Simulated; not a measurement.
Problem. Name a neutral molecule of C, N, Si, Zn and H with LUMO energy (ωB97M-V/def2-TZVPP) between 0.70 and 1.00 eV and HOMO energy (B3LYP/def2-TZVPP) between -7.30 and -7.00 eV (PBE0-D4/def2-TZVP geometry).

Solution. `[CH3][Zn][N]([SiH3])[SiH3]` (0.89 eV, -7.07 eV). Other molecules can fit too; these were computed, each in one conformer that needn't be the lowest.

B3LYP here is the variant with VWN-RPA as its local correlation; programs differ in this.

Wall time of a run on this molecule: PBE0-D4/def2-TZVP vibrational analysis, 2.1 min. It ran on one NVIDIA H100 GPU, with 2 threads of AMD EPYC 7R13. Shared host and GPU; development build.
